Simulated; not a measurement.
Results of a calculation; reference values are marked as such.
Lr III, 101 electrons, occupied as [Rn] 5f13.5 6d0.5 7s1 (fractional occupations, a model configuration).

Level of theory: scalar-relativistic Kohn-Sham, r2SCAN, spin-polarised, spherical densities, finite nucleus; open shells are filled with parallel spins first (spin-orbit coupling, left out, can overturn this in heavy ions); meta-GGA in the generalised Kohn-Sham scheme; Fermi nuclear charge, rms radius 5.95 fm (estimated from 0.836 A^(1/3) + 0.57 fm) (a radial shooting solver on a logarithmic mesh with Libxc functionals).

Energy parts (Ry):
| part | energy |
|---|---|
| total | -74991.3057 |
| kinetic | 93228.6854 |
| electron-nucleus | -194350.3837 |
| Hartree | 27293.2180 |
| exchange-correlation | -1162.8254 |

Orbitals (lengths in bohr, moments of r in powers of bohr; <r^-3> diverges for s and p1/2; r(max) is where P^2 peaks):
[
 {"orbital": "1s up", "occ.": "1", "eigenvalue (Ry)": "-11313.49", "r(max)": "0.006490", "<r^2>": "0.0001869", "<r^4>": "1.045e-07", "<r^-3>": "-"},
 {"orbital": "1s down", "occ.": "1", "eigenvalue (Ry)": "-11313.49", "r(max)": "0.006490", "<r^2>": "0.0001869", "<r^4>": "1.045e-07", "<r^-3>": "-"},
 {"orbital": "2s up", "occ.": "1", "eigenvalue (Ry)": "-2217.841", "r(max)": "0.04014", "<r^2>": "0.002747", "<r^4>": "0.00001344", "<r^-3>": "-"},
 {"orbital": "2s down", "occ.": "1", "eigenvalue (Ry)": "-2217.840", "r(max)": "0.04014", "<r^2>": "0.002747", "<r^4>": "0.00001344", "<r^-3>": "-"},
 {"orbital": "2p up", "occ.": "3", "eigenvalue (Ry)": "-1756.709", "r(max)": "0.03566", "<r^2>": "0.002641", "<r^4>": "0.00001405", "<r^-3>": "78170"},
 {"orbital": "2p down", "occ.": "3", "eigenvalue (Ry)": "-1756.708", "r(max)": "0.03566", "<r^2>": "0.002641", "<r^4>": "0.00001405", "<r^-3>": "78170"},
 {"orbital": "3s up", "occ.": "1", "eigenvalue (Ry)": "-581.7709", "r(max)": "0.1147", "<r^2>": "0.01766", "<r^4>": "0.0004727", "<r^-3>": "-"},
 {"orbital": "3s down", "occ.": "1", "eigenvalue (Ry)": "-581.7618", "r(max)": "0.1147", "<r^2>": "0.01766", "<r^4>": "0.0004727", "<r^-3>": "-"},
 {"orbital": "3p up", "occ.": "3", "eigenvalue (Ry)": "-456.6010", "r(max)": "0.1205", "<r^2>": "0.01999", "<r^4>": "0.0006260", "<r^-3>": "19880"},
 {"orbital": "3p down", "occ.": "3", "eigenvalue (Ry)": "-456.5912", "r(max)": "0.1205", "<r^2>": "0.01999", "<r^4>": "0.0006260", "<r^-3>": "19880"},
 {"orbital": "3d up", "occ.": "5", "eigenvalue (Ry)": "-366.3717", "r(max)": "0.09926", "<r^2>": "0.01687", "<r^4>": "0.0004942", "<r^-3>": "1955"},
 {"orbital": "3d down", "occ.": "5", "eigenvalue (Ry)": "-366.3635", "r(max)": "0.09926", "<r^2>": "0.01687", "<r^4>": "0.0004942", "<r^-3>": "1955"},
 {"orbital": "4s up", "occ.": "1", "eigenvalue (Ry)": "-159.2874", "r(max)": "0.2543", "<r^2>": "0.07965", "<r^4>": "0.009037", "<r^-3>": "-"},
 {"orbital": "4s down", "occ.": "1", "eigenvalue (Ry)": "-159.2818", "r(max)": "0.2543", "<r^2>": "0.07966", "<r^4>": "0.009037", "<r^-3>": "-"},
 {"orbital": "4p up", "occ.": "3", "eigenvalue (Ry)": "-118.5127", "r(max)": "0.2774", "<r^2>": "0.09633", "<r^4>": "0.01344", "<r^-3>": "5549"},
 {"orbital": "4p down", "occ.": "3", "eigenvalue (Ry)": "-118.5088", "r(max)": "0.2774", "<r^2>": "0.09633", "<r^4>": "0.01344", "<r^-3>": "5549"},
 {"orbital": "4d up", "occ.": "5", "eigenvalue (Ry)": "-83.95013", "r(max)": "0.2799", "<r^2>": "0.1041", "<r^4>": "0.01648", "<r^-3>": "508.6"},
 {"orbital": "4d down", "occ.": "5", "eigenvalue (Ry)": "-83.94519", "r(max)": "0.2799", "<r^2>": "0.1041", "<r^4>": "0.01648", "<r^-3>": "508.5"},
 {"orbital": "4f up", "occ.": "7", "eigenvalue (Ry)": "-49.73800", "r(max)": "0.2388", "<r^2>": "0.09727", "<r^4>": "0.01624", "<r^-3>": "117.8"},
 {"orbital": "4f down", "occ.": "7", "eigenvalue (Ry)": "-49.72920", "r(max)": "0.2389", "<r^2>": "0.09726", "<r^4>": "0.01623", "<r^-3>": "117.8"},
 {"orbital": "5s up", "occ.": "1", "eigenvalue (Ry)": "-38.45672", "r(max)": "0.5156", "<r^2>": "0.3225", "<r^4>": "0.1448", "<r^-3>": "-"},
 {"orbital": "5s down", "occ.": "1", "eigenvalue (Ry)": "-38.43176", "r(max)": "0.5155", "<r^2>": "0.3223", "<r^4>": "0.1447", "<r^-3>": "-"},
 {"orbital": "5p up", "occ.": "3", "eigenvalue (Ry)": "-25.35410", "r(max)": "0.5794", "<r^2>": "0.4192", "<r^4>": "0.2492", "<r^-3>": "1447"},
 {"orbital": "5p down", "occ.": "3", "eigenvalue (Ry)": "-25.32179", "r(max)": "0.5793", "<r^2>": "0.4190", "<r^4>": "0.2490", "<r^-3>": "1449"},
 {"orbital": "5d up", "occ.": "5", "eigenvalue (Ry)": "-13.31741", "r(max)": "0.6428", "<r^2>": "0.5590", "<r^4>": "0.4681", "<r^-3>": "113.3"},
 {"orbital": "5d down", "occ.": "5", "eigenvalue (Ry)": "-13.28016", "r(max)": "0.6426", "<r^2>": "0.5588", "<r^4>": "0.4679", "<r^-3>": "113.4"},
 {"orbital": "6s up", "occ.": "1", "eigenvalue (Ry)": "-6.69983", "r(max)": "1.072", "<r^2>": "1.532", "<r^4>": "3.380", "<r^-3>": "-"},
 {"orbital": "6s down", "occ.": "1", "eigenvalue (Ry)": "-6.66804", "r(max)": "1.072", "<r^2>": "1.531", "<r^4>": "3.362", "<r^-3>": "-"},
 {"orbital": "6p up", "occ.": "3", "eigenvalue (Ry)": "-3.60714", "r(max)": "1.307", "<r^2>": "2.479", "<r^4>": "9.295", "<r^-3>": "224.8"},
 {"orbital": "6p down", "occ.": "3", "eigenvalue (Ry)": "-3.56601", "r(max)": "1.306", "<r^2>": "2.432", "<r^4>": "8.796", "<r^-3>": "227.7"},
 {"orbital": "5f up", "occ.": "7", "eigenvalue (Ry)": "-2.31517", "r(max)": "0.7588", "<r^2>": "1.140", "<r^4>": "2.648", "<r^-3>": "15.13"},
 {"orbital": "5f down", "occ.": "6.5", "eigenvalue (Ry)": "-2.27333", "r(max)": "0.7586", "<r^2>": "1.130", "<r^4>": "2.553", "<r^-3>": "15.18"},
 {"orbital": "7s up", "occ.": "1", "eigenvalue (Ry)": "-1.42850", "r(max)": "2.663", "<r^2>": "9.652", "<r^4>": "133.0", "<r^-3>": "-"},
 {"orbital": "7s down", "occ.": "0", "eigenvalue (Ry)": "-1.24191", "r(max)": "2.648", "<r^2>": "9.864", "<r^4>": "142.9", "<r^-3>": "-"},
 {"orbital": "6d up", "occ.": "0.5", "eigenvalue (Ry)": "-1.22515", "r(max)": "1.891", "<r^2>": "6.371", "<r^4>": "67.94", "<r^-3>": "7.677"},
 {"orbital": "6d down", "occ.": "0", "eigenvalue (Ry)": "-1.11310", "r(max)": "1.833", "<r^2>": "6.154", "<r^4>": "65.15", "<r^-3>": "8.362"}
]

The highest occupied level is 6d up at -16.669 eV. The configuration is held as typed, so some empty levels lie below it. Summed over all electrons, <r^2> = 58.19 bohr^2, which gives a Langevin (diamagnetic) susceptibility term of -46.1 x 10^-6 cm^3/mol.

Timing: the run behind this took 0.38 s on one thread (processor not recorded).
